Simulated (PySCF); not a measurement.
PySCF job for Al(Cl)(Br)(vinyl) (C2H3AlBrCl), SMILES [Al]([Cl])([CH]=C)[Br], ωB97X/def2-TZVP. Coordinates come from a PBE-D3(BJ)/def2-SVP optimisation. The structure was generated by enumeration; whether it is a known compound was not checked. The values are those of a single conformer.

```python
import numpy as np
from pyscf import gto, scf, dft, lo
from pyscf.data import radii
from pyscf.prop.polarizability import rks as pol

mol = gto.M(
    atom='''
    Al   -0.17589377   -0.63587627   -0.00000000
    Cl    1.22796890   -2.21130468    0.00000000
    Br    0.59880484    1.49323439    0.00000000
    C    -2.08400494   -0.96003327   -0.00000000
    C    -2.97415886    0.05779004    0.00000000
    H    -2.47817454   -1.99398476    0.00000000
    H    -4.06657444   -0.11239494    0.00000000
    H    -2.65329002    1.11520672   -0.00000001
    ''',
    basis='def2-TZVP',
    charge=0,
    spin=0,
    symmetry=True,
    max_memory=1600,
    verbose=4,
)
mf = dft.RKS(mol, xc='wb97x').density_fit(auxbasis='def2-universal-jkfit')
mf.grids.level = 3
mf.conv_tol = 1e-10
mf.max_cycle = 100
mf.kernel()
mf.analyze()

# [left out here: the lines that compute and print the populations, bond orders, multipoles, ESP charges and polarizability]
```

Output:

```
PySCF version 2.14.0

[INPUT] verbose = 4
[INPUT] num. atoms = 8
[INPUT] num. electrons = 80
[INPUT] charge = 0
[INPUT] spin (= nelec alpha-beta = 2S) = 0
[INPUT] symmetry True subgroup None
[INPUT] Mole.unit = angstrom
[INPUT] Symbol           X                Y                Z      unit          X                Y                Z       unit  Magmom
[INPUT]  1 Al    -0.175893770000  -0.635876270000   0.000000000000 AA   -0.332391052317  -1.201631999410   0.000000000000 Bohr   0.0
[INPUT]  2 Cl     1.227968900000  -2.211304680000   0.000000000000 AA    2.320524910483  -4.178760223169   0.000000000000 Bohr   0.0
[INPUT]  3 Br     0.598804840000   1.493234390000   0.000000000000 AA    1.131577149664   2.821804036882   0.000000000000 Bohr   0.0
[INPUT]  4 C     -2.084004940000  -0.960033270000   0.000000000000 AA   -3.938198578841  -1.814199950771   0.000000000000 Bohr   0.0
[INPUT]  5 C     -2.974158860000   0.057790040000   0.000000000000 AA   -5.620345696349   0.109207348328   0.000000000000 Bohr   0.0
[INPUT]  6 H     -2.478174540000  -1.993984760000   0.000000000000 AA   -4.683071169470  -3.768085092957   0.000000000000 Bohr   0.0
[INPUT]  7 H     -4.066574440000  -0.112394940000   0.000000000000 AA   -7.684711956757  -0.212395654387   0.000000000000 Bohr   0.0
[INPUT]  8 H     -2.653290020000   1.115206720000  -0.000000010000 AA   -5.013991466842   2.107435273075  -0.000000018897 Bohr   0.0

nuclear repulsion = 420.677998785749
point group symmetry = Cs
symmetry origin: [-2.59837347e-09  5.19674688e-09 -2.36215766e-10]
symmetry axis x: [ 1.00000000e+00 -1.29431925e-08  1.79960941e-10]
symmetry axis y: [-1.29431925e-08 -1.00000000e+00  6.29321427e-11]
symmetry axis z: [-1.79960941e-10  6.29321646e-11  1.00000000e+00]
num. orbitals of irrep A' = 139
num. orbitals of irrep A" = 63
number of shells = 76
number of NR pGTOs = 345
number of NR cGTOs = 202
basis = def2-TZVP
ecp = {}


[settings echo left out]
init E= -3354.18826563837
HOMO (A") = -0.322683490011467  LUMO (A") = -0.0589362776888454  gap/eV = 7.17693
cycle= 1 E= -3354.92592852472  delta_E= -0.738  |g|= 0.426  |ddm|= 2.33
HOMO (A') = -0.391966877951648  LUMO (A") = -0.0133391120545561  gap/eV = 10.30299
cycle= 2 E= -3354.96009766539  delta_E= -0.0342  |g|= 0.27  |ddm|= 0.604
HOMO (A") = -0.39876079160384  LUMO (A") = 0.00770865207504379  gap/eV = 11.06060
cycle= 3 E= -3354.97451351675  delta_E= -0.0144  |g|= 0.0361  |ddm|= 0.232
HOMO (A") = -0.397290333386357  LUMO (A") = 0.0087801826179934  gap/eV = 11.04974
cycle= 4 E= -3354.97494267358  delta_E= -0.000429  |g|= 0.0108  |ddm|= 0.0506
HOMO (A") = -0.396284856066552  LUMO (A") = 0.00956498933872396  gap/eV = 11.04374
cycle= 5 E= -3354.97499550694  delta_E= -5.28e-05  |g|= 0.00368  |ddm|= 0.0242
HOMO (A") = -0.396275643181964  LUMO (A") = 0.00932552129542685  gap/eV = 11.03697
cycle= 6 E= -3354.97499970326  delta_E= -4.2e-06  |g|= 0.00135  |ddm|= 0.00501
HOMO (A") = -0.396246047990219  LUMO (A") = 0.00929817815695699  gap/eV = 11.03542
cycle= 7 E= -3354.97500036486  delta_E= -6.62e-07  |g|= 0.00046  |ddm|= 0.00185
HOMO (A") = -0.39625023649284  LUMO (A") = 0.00929142871508581  gap/eV = 11.03535
cycle= 8 E= -3354.97500044037  delta_E= -7.55e-08  |g|= 0.000127  |ddm|= 0.00057
HOMO (A") = -0.396239155519561  LUMO (A") = 0.00929342845274839  gap/eV = 11.03510
cycle= 9 E= -3354.97500044846  delta_E= -8.1e-09  |g|= 3.63e-05  |ddm|= 0.000227
HOMO (A") = -0.396237113125483  LUMO (A") = 0.00929403750067515  gap/eV = 11.03506
cycle= 10 E= -3354.97500044912  delta_E= -6.55e-10  |g|= 9.13e-06  |ddm|= 6.93e-05
HOMO (A") = -0.396237001574203  LUMO (A") = 0.00929353372170105  gap/eV = 11.03505
cycle= 11 E= -3354.97500044918  delta_E= -5.96e-11  |g|= 2.82e-06  |ddm|= 2.38e-05
HOMO (A") = -0.396236526465053  LUMO (A") = 0.00929398055541064  gap/eV = 11.03505
Extra cycle  E= -3354.97500044918  delta_E= -4.55e-13  |g|= 1.55e-06  |ddm|= 4.53e-06
converged SCF energy = -3354.97500044918
**** SCF Summaries ****
Total Energy =                       -3354.975000449177514
Nuclear Repulsion Energy =             420.677998785749480
One-electron Energy =                -5498.517894615053592
Two-electron Energy =                 1722.864895380126654
Two-electron Coulomb Energy =         1873.123871374916007
DFT Exchange-Correlation Energy =     -150.258975994789296
HOMO-LUMO gap [eV] =                    11.035047169420153
Wave-function symmetry = A'
occupancy for each irrep:     A'   A"
                              31    9
**** MO energy ****
MO #1 (A' #1), energy= -482.626934341774 occ= 2
MO #2 (A' #2), energy= -101.486599072797 occ= 2
MO #3 (A' #3), energy= -62.5052139726616 occ= 2
MO #4 (A' #4), energy= -56.3203643463891 occ= 2
MO #5 (A" #1), energy= -56.3190211840154 occ= 2
MO #6 (A' #5), energy= -56.3187335226534 occ= 2
MO #7 (A' #6), energy= -56.0974314907604 occ= 2
MO #8 (A' #7), energy= -10.2910736895446 occ= 2
MO #9 (A' #8), energy= -10.2698715505199 occ= 2
MO #10 (A' #9), energy= -9.53778632659428 occ= 2
[...]
pop of  0 Al 6pz          0.00005
pop of  0 Al 3dxy         0.00703
pop of  0 Al 3dyz         0.00995
pop of  0 Al 3dz^2        0.00329
pop of  0 Al 3dxz         0.00782
pop of  0 Al 3dx2-y2      0.01027
pop of  0 Al 4dxy         0.00381
pop of  0 Al 4dyz         0.00022
pop of  0 Al 4dz^2        0.00045
pop of  0 Al 4dxz         0.00011
pop of  0 Al 4dx2-y2      0.00223
pop of  0 Al 4f-3         0.00168
pop of  0 Al 4f-2         0.00054
pop of  0 Al 4f-1         0.00051
pop of  0 Al 4f+0         0.00102
pop of  0 Al 4f+1         0.00064
pop of  0 Al 4f+2         0.00018
pop of  0 Al 4f+3         0.00176
pop of  1 Cl 1s           1.99999
pop of  1 Cl 2s           1.99974
pop of  1 Cl 3s           1.81881
pop of  1 Cl 4s           0.00069
pop of  1 Cl 5s           0.00017
pop of  1 Cl 2px          1.99992
pop of  1 Cl 2py          1.99992
pop of  1 Cl 2pz          1.99993
pop of  1 Cl 3px          1.81896
pop of  1 Cl 3py          1.78049
pop of  1 Cl 3pz          1.88714
pop of  1 Cl 4px          0.00137
pop of  1 Cl 4py          0.00116
pop of  1 Cl 4pz          0.00044
pop of  1 Cl 5px          0.00032
pop of  1 Cl 5py          0.00037
pop of  1 Cl 5pz          0.00011
pop of  1 Cl 6px          0.00010
pop of  1 Cl 6py          0.00009
pop of  1 Cl 6pz          0.00004
pop of  1 Cl 3dxy         0.00834
pop of  1 Cl 3dyz         0.00216
pop of  1 Cl 3dz^2        0.00244
pop of  1 Cl 3dxz         0.00184
pop of  1 Cl 3dx2-y2      0.00306
pop of  1 Cl 4dxy         0.00066
pop of  1 Cl 4dyz         0.00021
pop of  1 Cl 4dz^2        0.00017
pop of  1 Cl 4dxz         0.00020
pop of  1 Cl 4dx2-y2      0.00034
pop of  1 Cl 4f-3         0.00033
pop of  1 Cl 4f-2         0.00019
pop of  1 Cl 4f-1         0.00014
pop of  1 Cl 4f+0         0.00009
pop of  1 Cl 4f+1         0.00011
pop of  1 Cl 4f+2         0.00001
pop of  1 Cl 4f+3         0.00044
pop of  2 Br 1s           1.99997
pop of  2 Br 2s           1.99929
pop of  2 Br 3s           1.99878
pop of  2 Br 4s           1.87221
pop of  2 Br 5s           0.00108
pop of  2 Br 6s           0.00182
pop of  2 Br 2px          1.99998
pop of  2 Br 2py          1.99998
pop of  2 Br 2pz          1.99998
pop of  2 Br 3px          1.99978
pop of  2 Br 3py          1.99973
pop of  2 Br 3pz          1.99978
pop of  2 Br 4px          1.88717
pop of  2 Br 4py          1.63541
pop of  2 Br 4pz          1.88605
pop of  2 Br 5px          0.00156
pop of  2 Br 5py          0.00127
pop of  2 Br 5pz          0.00054
pop of  2 Br 6px          0.00025
pop of  2 Br 6py          0.00076
pop of  2 Br 6pz          0.00017
pop of  2 Br 3dxy         1.99991
pop of  2 Br 3dyz         1.99992
pop of  2 Br 3dz^2        1.99992
pop of  2 Br 3dxz         1.99993
pop of  2 Br 3dx2-y2      1.99991
pop of  2 Br 4dxy         0.00475
pop of  2 Br 4dyz         0.00326
pop of  2 Br 4dz^2        0.00234
pop of  2 Br 4dxz         0.00063
pop of  2 Br 4dx2-y2      0.00585
pop of  2 Br 5dxy         0.00048
pop of  2 Br 5dyz         0.00034
pop of  2 Br 5dz^2        0.00015
pop of  2 Br 5dxz         0.00011
pop of  2 Br 5dx2-y2      0.00046
pop of  2 Br 6dxy         0.00002
pop of  2 Br 6dyz         0.00001
pop of  2 Br 6dz^2        0.00002
pop of  2 Br 6dxz         0.00001
pop of  2 Br 6dx2-y2      0.00003
pop of  2 Br 4f-3         0.00044
pop of  2 Br 4f-2         0.00012
pop of  2 Br 4f-1         0.00030
pop of  2 Br 4f+0         0.00014
pop of  2 Br 4f+1         0.00005
pop of  2 Br 4f+2         0.00016
pop of  2 Br 4f+3         0.00061
pop of  3 C 1s            1.99991
pop of  3 C 2s            1.07451
pop of  3 C 3s            0.00223
pop of  3 C 4s            0.00195
pop of  3 C 5s            0.00026
pop of  3 C 2px           1.21920
pop of  3 C 2py           1.09583
pop of  3 C 2pz           0.99240
pop of  3 C 3px           0.00260
pop of  3 C 3py           0.00265
pop of  3 C 3pz           0.00316
pop of  3 C 4px           0.00142
pop of  3 C 4py           0.00055
pop of  3 C 4pz           0.00021
pop of  3 C 3dxy          0.00150
pop of  3 C 3dyz          0.00080
pop of  3 C 3dz^2         0.00200
pop of  3 C 3dxz          0.00011
pop of  3 C 3dx2-y2       0.00143
pop of  3 C 4dxy          0.00043
pop of  3 C 4dyz          0.00003
pop of  3 C 4dz^2         0.00014
pop of  3 C 4dxz          0.00024
pop of  3 C 4dx2-y2       0.00061
pop of  3 C 4f-3          0.00028
pop of  3 C 4f-2          0.00001
pop of  3 C 4f-1          0.00038
pop of  3 C 4f+0          0.00026
pop of  3 C 4f+1          0.00037
pop of  3 C 4f+2          0.00001
pop of  3 C 4f+3          0.00083
pop of  4 C 1s            1.99991
pop of  4 C 2s            1.03245
pop of  4 C 3s            0.00290
pop of  4 C 4s            0.00058
pop of  4 C 5s            0.00008
pop of  4 C 2px           1.10082
pop of  4 C 2py           1.09947
pop of  4 C 2pz           0.91713
pop of  4 C 3px           0.00326
pop of  4 C 3py           0.00462
pop of  4 C 3pz           0.00217
pop of  4 C 4px           0.00063
pop of  4 C 4py           0.00044
pop of  4 C 4pz           0.00052
pop of  4 C 3dxy          0.00220
pop of  4 C 3dyz          0.00046
pop of  4 C 3dz^2         0.00195
pop of  4 C 3dxz          0.00056
pop of  4 C 3dx2-y2       0.00113
pop of  4 C 4dxy          0.00003
pop of  4 C 4dyz          0.00004
pop of  4 C 4dz^2         0.00004
pop of  4 C 4dxz          0.00001
pop of  4 C 4dx2-y2       0.00053
pop of  4 C 4f-3          0.00034
pop of  4 C 4f-2          0.00000
pop of  4 C 4f-1          0.00040
pop of  4 C 4f+0          0.00017
pop of  4 C 4f+1          0.00038
pop of  4 C 4f+2          0.00000
pop of  4 C 4f+3          0.00073
pop of  5 H 1s            0.86598
pop of  5 H 2s            0.00439
pop of  5 H 3s            0.00221
pop of  5 H 2px           0.00014
pop of  5 H 2py           0.00071
pop of  5 H 2pz           0.00012
pop of  6 H 1s            0.86940
pop of  6 H 2s            0.00517
pop of  6 H 3s            0.00240
pop of  6 H 2px           0.00087
pop of  6 H 2py           0.00008
pop of  6 H 2pz           0.00011
pop of  7 H 1s            0.87302
pop of  7 H 2s            0.00465
pop of  7 H 3s            0.00236
pop of  7 H 2px           0.00011
pop of  7 H 2py           0.00094
pop of  7 H 2pz           0.00013
 [note: PySCF takes these on meta-Lowdin orbitals]
 ** Mulliken atomic charges  **
charge of    0Al =      0.84899
charge of    1Cl =     -0.33049
charge of    2Br =     -0.30545
charge of    3C =     -0.40630
charge of    4C =     -0.17395
charge of    5H =      0.12646
charge of    6H =      0.12197
charge of    7H =      0.11878
Dipole moment(X, Y, Z, Debye): -2.21425, -0.11147, -0.00000
Mulliken charges [ 0.5661 -0.2355 -0.2096 -0.3033 -0.2492  0.1483  0.1388  0.1444] spin [0. 0. 0. 0. 0. 0. 0. 0.]
lowdin charges [-0.4766  0.2887  0.2796 -0.3224 -0.1736  0.1508  0.1238  0.1298] spin [0. 0. 0. 0. 0. 0. 0. 0.]
meta_lowdin charges [ 0.849  -0.3305 -0.3055 -0.4063 -0.174   0.1265  0.122   0.1188] spin [0. 0. 0. 0. 0. 0. 0. 0.]
IAO charges [ 0.9519 -0.3586 -0.3003 -0.5171 -0.2281  0.1555  0.1507  0.1459] spin [0. 0. 0. 0. 0. 0. 0. 0.]
bond order Al1-Cl2: Mayer 1.217, Wiberg (Lowdin) 1.978
bond order Al1-Br3: Mayer 1.214, Wiberg (Lowdin) 1.941
bond order Al1-C4: Mayer 1.005, Wiberg (Lowdin) 1.090
bond order Al1-C5: Mayer 0.111, Wiberg (Lowdin) 0.328
bond order C4-C5: Mayer 1.902, Wiberg (Lowdin) 2.189
bond order C4-H6: Mayer 0.931, Wiberg (Lowdin) 0.832
bond order C5-H6: Mayer 0.003, Wiberg (Lowdin) 0.111
bond order C4-H7: Mayer -0.002, Wiberg (Lowdin) 0.109
bond order C5-H7: Mayer 0.962, Wiberg (Lowdin) 0.896
bond order C4-H8: Mayer -0.009, Wiberg (Lowdin) 0.106
bond order C5-H8: Mayer 0.957, Wiberg (Lowdin) 0.884
dipole / D [-2.2143 -0.1115 -0.    ] traceless quadrupole (Buckingham) / D A [[ 3.2266  2.3296  0.    ]
 [ 2.3296 -4.325  -0.    ]
 [ 0.     -0.      1.0983]]
ESP charges [ 0.601  -0.2599 -0.2211 -0.1876 -0.4007  0.1043  0.2002  0.1638]
Isotropic polarizability 77.5726848387
Polarizability anisotropy 35.0639402123
 [note: both in bohr^3. PySCF forms this anisotropy from the diagonal elements only; the tensor has xy = -6.18 in this frame, so the full, rotation-invariant anisotropy is larger]
```

Self-consistency was reached.
